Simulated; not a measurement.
Rn LXXVI, configuration [Ne] 3s1.

Method: scalar-relativistic Kohn-Sham, PBE, spin-polarised, spherical densities, finite nucleus; open shells are filled with parallel spins first (spin-orbit coupling, left out, can overturn this in heavy ions); Fermi nuclear charge, rms radius 5.6915 fm; computed with a radial shooting solver on a logarithmic mesh with Libxc functionals.

Energy parts (hartree):
| part | energy |
|---|---|
| total | -15870.5060 |
| kinetic | 19037.0740 |
| electron-nucleus | -35790.0381 |
| Hartree | 1053.4749 |
| exchange-correlation | -171.0168 |

Orbitals (lengths in bohr, moments of r in powers of bohr; <r^-3> diverges for s and p1/2; r(max) is where P^2 peaks):
[
 {"orbital": "1s up", "occ.": "1", "eigenvalue (hartree)": "-3889.389", "<r>": "0.01503", "<r^-3>": "-", "r(max)": "0.009124", "<r^4>": "2.772e-07"},
 {"orbital": "1s down", "occ.": "1", "eigenvalue (hartree)": "-3889.183", "<r>": "0.01503", "<r^-3>": "-", "r(max)": "0.009124", "<r^4>": "2.772e-07"},
 {"orbital": "2s up", "occ.": "1", "eigenvalue (hartree)": "-912.8104", "<r>": "0.06243", "<r^-3>": "-", "r(max)": "0.05305", "<r^4>": "0.00003678"},
 {"orbital": "2s down", "occ.": "1", "eigenvalue (hartree)": "-912.5719", "<r>": "0.06242", "<r^-3>": "-", "r(max)": "0.05305", "<r^4>": "0.00003674"},
 {"orbital": "2p up", "occ.": "3", "eigenvalue (hartree)": "-814.4179", "<r>": "0.05700", "<r^-3>": "37020", "r(max)": "0.04445", "<r^4>": "0.00003078"},
 {"orbital": "2p down", "occ.": "3", "eigenvalue (hartree)": "-814.1997", "<r>": "0.05698", "<r^-3>": "37030", "r(max)": "0.04445", "<r^4>": "0.00003073"},
 {"orbital": "3s up", "occ.": "1", "eigenvalue (hartree)": "-376.8982", "<r>": "0.1501", "<r^-3>": "-", "r(max)": "0.1428", "<r^4>": "0.0009693"},
 {"orbital": "3s down", "occ.": "0", "eigenvalue (hartree)": "-375.8378", "<r>": "0.1500", "<r^-3>": "-", "r(max)": "0.1427", "<r^4>": "0.0009665"},
 {"orbital": "3p up", "occ.": "0", "eigenvalue (hartree)": "-348.2772", "<r>": "0.1493", "<r^-3>": "10800", "r(max)": "0.1417", "<r^4>": "0.001007"},
 {"orbital": "3p down", "occ.": "0", "eigenvalue (hartree)": "-347.2373", "<r>": "0.1492", "<r^-3>": "10830", "r(max)": "0.1415", "<r^4>": "0.001003"},
 {"orbital": "3d up", "occ.": "0", "eigenvalue (hartree)": "-328.2159", "<r>": "0.1321", "<r^-3>": "1325", "r(max)": "0.1125", "<r^4>": "0.0006576"},
 {"orbital": "3d down", "occ.": "0", "eigenvalue (hartree)": "-327.3745", "<r>": "0.1318", "<r^-3>": "1331", "r(max)": "0.1122", "<r^4>": "0.0006533"},
 {"orbital": "4s up", "occ.": "0", "eigenvalue (hartree)": "-203.1750", "<r>": "0.2774", "<r^-3>": "-", "r(max)": "0.2814", "<r^4>": "0.01034"}
]

The highest occupied level is 3s up at -10255.9 eV. Spin moment in Bohr magnetons: 1. The spin density at the nucleus is 71158 e/bohr^3 (1s 213, 2s -25, 3s 70971). For comparison, the ionisation energy in NIST's Atomic Spectra Database is 10290 eV (theoretical). In exact Kohn-Sham theory the highest level is minus the ionisation energy, but local and semilocal functionals leave it too shallow, through self-interaction and a potential that decays too fast; potentials with the right tail come closer.

Timing: the calculation behind this took 0.13 s of wall time on one thread (processor not recorded).
